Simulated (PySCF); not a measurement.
Ga(Cl)3(NH3) anion (Cl₃GaH₃N), SMILES N.[Cl][Ga]([Cl])[Cl] (of its parts, which are bonded in the computed structure), charge -1, multiplicity 2.

The structure is a stationary point at PBE-D3(BJ)/def2-SVPD. The multiplicity is an assumed one; no other spin state was optimised. The isomer is the one that the SMILES or the coordinates give; other isomers of the formula were not compared.

Two levels are set side by side: PBE/def2-SVPD (PySCF) and r2SCAN/def2-SVPD (PySCF). Same geometry, gas phase. Differences are taken from unrounded values.

```json
[
 {"quantity": "α-spin orbital gap (eV)", "PBE": "2.71"},
 {"quantity": "β-spin orbital gap (eV)", "PBE": "3.34"},
 {"quantity": "mean polarisability (bohr³)", "PBE": "126.4"}
]
```

### Question
These are the PBE values. What does r2SCAN give? (The exact figures need the calculation; the answer reports its results.)

### Answer

| quantity | r2SCAN | PBE minus r2SCAN |
|---|---|---|
| α-spin orbital gap (eV) | 3.51 | -0.80 |
| β-spin orbital gap (eV) | 4.08 | -0.74 |
| mean polarisability (bohr³) | 116.6 | 9.8 |

Rough cost on one machine, each run with all the roots and properties that it gave: r2SCAN against PBE about 3 times.
